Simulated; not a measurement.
Reactions of AlBr₂H, SMILES `[Br][AlH][Br]`.

Program: an electronic-structure code. Geometries: PBE0-D4/def2-TZVP. ΔE: electronic, gas phase. CCSD(T)/CBS is the MP2 limit (def2-TZVPP, def2-QZVPP) plus CCSD(T) − MP2 in def2-TZVPP, frozen cores. This one scheme is used for every species, atoms too. Functionals use def2-TZVPP. Open shells (•) are unrestricted, without spin–orbit coupling. Spin–orbit coupling would lower the free atoms: a little for Al; clearly for Br. Bonds to Br are less sure, by a few kJ/mol each and by 10 to 20 or more in all where they break to atoms, as the def2 sets lack core-valence functions. Scalar relativity is left out up to krypton. Each species was taken in one conformer, which may not be the lowest.

| reaction | PBE0-D4 (eV) | MP2/CBS(def2) (eV) | CCSD(T)/def2-SVP (eV) | CCSD(T)/CBS(def2) (eV) |
| --- | --- | --- | --- | --- |
| `[Br][AlH][Br]` + H• → `[Br][Al][Br]`• + H₂ | -1.04 | -0.91 | -0.87 | -0.99 |
| `[Br][AlH][Br]` + NH₃ → `[NH2][AlH][Br]` + HBr | 0.70 | 0.72 | 0.61 | 0.69 |
| `[Br][AlH][Br]` + H–F → `[F][AlH][Br]` + HBr | -0.15 | -0.15 | -0.33 | -0.20 |
| `[Br][AlH][Br]` + H₂S → `[SH][AlH][Br]` + HBr | 0.44 | 0.49 | 0.46 | 0.48 |
| `[Br][AlH][Br]` + `CF` → `F[CH2][AlH][Br]` + HBr | 1.93 | 2.06 | 1.97 | 1.98 |
| `[Br][AlH][Br]` + `[SiH3]`• → `[Br][Al][Br]`• + SiH₄ | -0.49 | -0.46 | -0.39 | -0.44 |
| `[Br][AlH][Br]` → `[Br][Al][Br]`• + H• | 3.49 | 3.65 | 3.61 | 3.78 |
| `[Br][AlH][Br]` + H₂ → `[AlH2][Br]` + HBr | 1.49 | 1.64 | 1.38 | 1.53 |
| `[Br][AlH][Br]` → `[AlH][Br]`• + Br• | 4.48 | 4.90 | 4.35 | 4.72 |
| `[Br][AlH][Br]` → Al• + 2 Br• + H• | 10.86 | 11.55 | 10.29 | 11.18 |

Largest T1 diagnostic: 0.018, for Al•.

Wall times of runs on species here (2 to 7 atoms): CCSD(T)/def2-SVP single point (16 runs), 0.1 to 7 s each; PBE0-D4/def2-TZVP vibrational analysis (16 runs), 0.15 to 80 s each. They ran on 2 threads of AMD EPYC 7R13 or Intel Xeon Platinum 8581C (where recorded). Some hosts were shared with other jobs. The program was a development build.
